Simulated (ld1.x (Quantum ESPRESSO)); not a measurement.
## Building the TM potential for tantalum (Ta) (PW91, fully relativistic).

The input file (ld1.x (Quantum ESPRESSO) 7.5):

```
&input
   title='Ta', zed=73., rel=2, dft='PW91', iswitch=3,
   config='[Xe] 4f14 5d3 6s1 6p0', rel_dist='average',
   nld=5, rlderiv=2.20, eminld=-8.0, emaxld=5.0, deld=0.04
 /
 &inputp
   pseudotype=2, tm=.true., lloc=1,
   nlcc=.true., new_core_ps=.true.,
   file_pseudopw='Ta.UPF', file_wfcaegen='ae.wfc', file_wfcncgen='nc.wfc', file_beta='beta', file_chi='chi'
 /
3
5S  1  0   2.00   0.00  1.60  1.60  0.0
5D  3  2   3.00   0.00  1.55  1.55  0.0
5P  2  1   6.00   0.00  2.00  2.00  0.0
 &test
   configts(1)='5s2 5p6 5d3 6s1 6p0'
 /
```

Command:

```bash
ld1.x < Ta.in > Ta.out
```

Output (shortened: banner, matrices, multipoles, cross overlaps and the repeated all-electron block are left out):

```
Program LD1 v.7.5
     --------------------------- All-electron run ----------------------------

     Ta
     dirac relativistic calculation

     atomic number is 73.00
     dft =PW91   lsd =0 sic =0 latt =0  beta=0.20 tr2=1.0E-14
     Exchange-correlation= PW91
                           (   1   4   2   2   0   0   0)
     mesh =1273 r(mesh) = 100.43799 a.u. xmin = -7.00 dx = 0.01250
     1 Ry =  13.60569312 eV, c = 137.03599908

     n l j   nl                  e(Ry)          e(Ha)          e(eV)
     Spin orbit split results
     1 0 0.5 1S 1( 2.00)     -4945.9086     -2472.9543    -67292.5150
     2 0 0.5 2S 1( 2.00)      -849.6269      -424.8135    -11559.7631
     2 1 0.5 2P 1( 2.00)      -811.9631      -405.9816    -11047.3212
     2 1 1.5 2P 1( 4.00)      -718.5696      -359.2848     -9776.6369
     3 0 0.5 3S 1( 2.00)      -195.0285       -97.5143     -2653.4984
     3 1 0.5 3P 1( 2.00)      -178.3027       -89.1514     -2425.9324
     3 1 1.5 3P 1( 4.00)      -158.1972       -79.0986     -2152.3831
     4 0 0.5 4S 1( 2.00)       -40.1805       -20.0903      -546.6842
     4 1 0.5 4P 1( 2.00)       -33.2879       -16.6439      -452.9046
     4 1 1.5 4P 1( 4.00)       -28.6568       -14.3284      -389.8953
     3 2 1.5 3D 1( 4.00)      -129.9779       -64.9890     -1768.4399
     3 2 2.5 3D 1( 6.00)      -125.5993       -62.7996     -1708.8654
     5 0 0.5 5S 1( 2.00)        -5.8880        -2.9440       -80.1109
     5 1 0.5 5P 1( 2.00)        -3.8937        -1.9468       -52.9760
     5 1 1.5 5P 1( 4.00)        -3.2501        -1.6250       -44.2196
     4 2 1.5 4D 1( 4.00)       -17.3377        -8.6689      -235.8917
     4 2 2.5 4D 1( 6.00)       -16.4871        -8.2436      -224.3189
     4 3 2.5 4F 1( 6.00)        -2.4263        -1.2131       -33.0114
     4 3 3.5 4F 1( 8.00)        -2.2806        -1.1403       -31.0285
     5 2 1.5 5D 1( 1.20)        -0.8043        -0.4021       -10.9430
     5 2 2.5 5D 1( 1.80)        -0.7573        -0.3786       -10.3030
     6 0 0.5 6S 1( 1.00)        -0.8587        -0.4294       -11.6837
     6 1 0.5 6P 1( 0.00)        -0.5280        -0.2640        -7.1843
     6 1 1.5 6P 1( 0.00)        -0.4758        -0.2379        -6.4740
     Averaged results
     1 0     1S 1( 2.00)     -4945.9086     -2472.9543    -67292.5150
     2 0     2S 1( 2.00)      -849.6269      -424.8135    -11559.7631
     2 1     2P 1( 6.00)      -749.7008      -374.8504    -10200.1983
     3 0     3S 1( 2.00)      -195.0285       -97.5143     -2653.4984
     3 1     3P 1( 6.00)      -164.8991       -82.4495     -2243.5662
     4 0     4S 1( 2.00)       -40.1805       -20.0903      -546.6842
     4 1     4P 1( 6.00)       -30.2005       -15.1002      -410.8984
     3 2     3D 1(10.00)      -127.3507       -63.6754     -1732.6952
     5 0     5S 1( 2.00)        -5.8880        -2.9440       -80.1109
     5 1     5P 1( 6.00)        -3.4646        -1.7323       -47.1384
     4 2     4D 1(10.00)       -16.8274        -8.4137      -228.9480
     4 3     4F 1(14.00)        -2.3430        -1.1715       -31.8783
     5 2     5D 1( 3.00)        -0.7761        -0.3880       -10.5590
     6 0     6S 1( 1.00)        -0.8587        -0.4294       -11.6837
     6 1     6P 1( 0.00)        -0.4932        -0.2466        -6.7107

     final scf error:  7.7E-15 reached in  30 iterations

     Etot =  -31254.389757 Ry,  -15627.194878 Ha, -425237.635778 eV

     Ekin =   35093.587600 Ry,   17546.793800 Ha,  477472.583467 eV
     Encl =  -77919.864249 Ry,  -38959.932124 Ha,-1060153.761152 eV
     Eh   =   12209.468453 Ry,    6104.734226 Ha,  166118.280964 eV
     Exc  =    -637.581561 Ry,    -318.790780 Ha,   -8674.739057 eV

     normalization and overlap integrals

     s(1S/1S) =  1.000000  <r> =   0.0187  <r2> =    0.0005  r(max) =   0.0116
     s(2S/2S) =  1.000000  <r> =   0.0783  <r2> =    0.0073  r(max) =   0.0670
     s(2P/2P) =  1.000000  <r> =   0.0649  <r2> =    0.0052  r(max) =   0.0503
     s(2P/2P) =  1.000000  <r> =   0.0727  <r2> =    0.0064  r(max) =   0.0570
     s(3S/3S) =  1.000000  <r> =   0.2043  <r2> =    0.0478  r(max) =   0.1891
     s(3P/3P) =  1.000000  <r> =   0.1942  <r2> =    0.0440  r(max) =   0.1776
     s(3P/3P) =  1.000000  <r> =   0.2088  <r2> =    0.0506  r(max) =   0.1915
     s(4S/4S) =  1.000000  <r> =   0.4586  <r2> =    0.2377  r(max) =   0.4315
     s(4P/4P) =  1.000000  <r> =   0.4644  <r2> =    0.2458  r(max) =   0.4315
     s(4P/4P) =  1.000000  <r> =   0.4975  <r2> =    0.2818  r(max) =   0.4593
     s(3D/3D) =  1.000000  <r> =   0.1829  <r2> =    0.0393  r(max) =   0.1491
     s(3D/3D) =  1.000000  <r> =   0.1874  <r2> =    0.0411  r(max) =   0.1529
     s(5S/5S) =  1.000000  <r> =   1.1011  <r2> =    1.3641  r(max) =   0.9847
     s(5P/5P) =  1.000000  <r> =   1.2203  <r2> =    1.6905  r(max) =   1.0613
     s(5P/5P) =  1.000000  <r> =   1.3271  <r2> =    2.0013  r(max) =   1.1584
     s(4D/4D) =  1.000000  <r> =   0.5164  <r2> =    0.3095  r(max) =   0.4536
     s(4D/4D) =  1.000000  <r> =   0.5279  <r2> =    0.3233  r(max) =   0.4651
     s(4F/4F) =  1.000000  <r> =   0.6339  <r2> =    0.5113  r(max) =   0.4369
     s(4F/4F) =  1.000000  <r> =   0.6448  <r2> =    0.5305  r(max) =   0.4424
     s(5D/5D) =  1.000000  <r> =   2.0587  <r2> =    5.0815  r(max) =   1.5443
     s(5D/5D) =  1.000000  <r> =   2.1361  <r2> =    5.4776  r(max) =   1.6033
     s(6S/6S) =  1.000000  <r> =   3.0690  <r2> =   10.6323  r(max) =   2.6766
     s(6P/6P) =  1.000000  <r> =   3.8551  <r2> =   16.8663  r(max) =   3.2692
     s(6P/6P) =  1.000000  <r> =   4.1649  <r2> =   19.6253  r(max) =   3.5238

     ------------------------ End of All-electron run ------------------------

     --------------------- Generating NC pseudopotential ---------------------

      Generating local pot.: lloc=1, j= 0.50, matching radius rcloc =   2.0000

      Generating local pot.: lloc=1, j= 1.50, matching radius rcloc =   2.0000

      Computing core charge for nlcc:

       r > 0.88 : true rho core
      Core charge pseudized with two Bessel functions
      Integrated core pseudo-charge :  28.71

     Fully relativistic calculation: |psi|^2

     Wfc 5S LC norm =  0.99960199 SC norm =  0.00039763 missing  0.00000038

     Wfc 5D LC norm =  0.99988398 SC norm =  0.00011583 missing  0.00000019

     Wfc 5D LC norm =  0.99989227 SC norm =  0.00009750 missing  0.00001024

      Wfc   5S  rcut= 1.583  Using Troullier-Martins method

      Wfc   5D  rcut= 1.544  Using Troullier-Martins method

      Wfc   5D  rcut= 1.544  Using Troullier-Martins method

     ------------------- End of pseudopotential generation -------------------

     Computing logarithmic derivative in   2.20518
     Computing logarithmic derivative in   2.20518
     Computing the partial wave expansion
     R is outside the sphere for l=    0 j= 0.50
       no projector for channel:   1
       no projector for channel:   1
     R is outside the sphere for l=    2 j= 1.50
     R is outside the sphere for l=    2 j= 2.50

     ---------------------- Testing the pseudopotential ----------------------

     Ta
     dirac relativistic calculation

     atomic number is 73.00   valence charge is 13.00
     dft =PW91   lsd =0 sic =0 latt =0  beta=0.20 tr2=1.0E-14
     mesh =1273 r(mesh) = 100.43799 xmin = -7.00 dx = 0.01250

     n l  j  nl             e AE (Ry)       e PS (Ry)    De AE-PS (Ry)
     1 0 0.5 5S   1( 2.00)       -5.88804       -5.88805        0.00000
     2 1 0.5 5P   1( 2.00)       -3.89367       -3.44838       -0.44528  !
     2 1 1.5 5P   1( 4.00)       -3.25008       -3.44838        0.19830  !
     3 2 1.5 5D   1( 1.20)       -0.80429       -0.80425       -0.00004
     3 2 2.5 5D   1( 1.80)       -0.75726       -0.75726        0.00001
     2 0 0.5 6S   1( 1.00)       -0.85873       -0.85270       -0.00604  !
     3 1 0.5 6P   1( 0.00)       -0.52803       -0.50687       -0.02117  !
     3 1 1.5 6P   1( 0.00)       -0.47583       -0.50687        0.03104  !

     eps = 5.6E-15  iter = 18

     Etot =  -31254.389757 Ry,  -15627.194878 Ha, -425237.635778 eV
     Etotps =  -215.526544 Ry,    -107.763272 Ha,   -2932.388011 eV

     Ekin =      34.111989 Ry,      17.055995 Ha,     464.117258 eV
     Encl =    -216.727063 Ry,    -108.363532 Ha,   -2948.721911 eV
     Ehrt =      83.857278 Ry,      41.928639 Ha,    1140.936392 eV
     Ecxc =    -117.259971 Ry,     -58.629986 Ha,   -1595.403184 eV
     (Ecc =     -98.288985 Ry,     -49.144493 Ha,   -1337.289770 eV)
     Epseu=       0.491223 Ry,       0.245612 Ha,       6.683433 eV

     ---------------------- End of pseudopotential test ----------------------
```

A Bessel basis up to 400 Ry misses an occupied level by 4.83 Ry, so cutoffs and ghosts were not judged. The potential misses its own reference levels by up to 6.1 eV, so it is not fit for use. ld1.x takes every shell without a wave as core, so the model core holds the 6s electrons as well and exchange and correlation see them twice. This cancels in the reference configuration, but the file is broken for other ones, and its errors say nothing about a proper core correction.

Generation and configuration tests took about 3.1 s on one core of a shared server CPU.
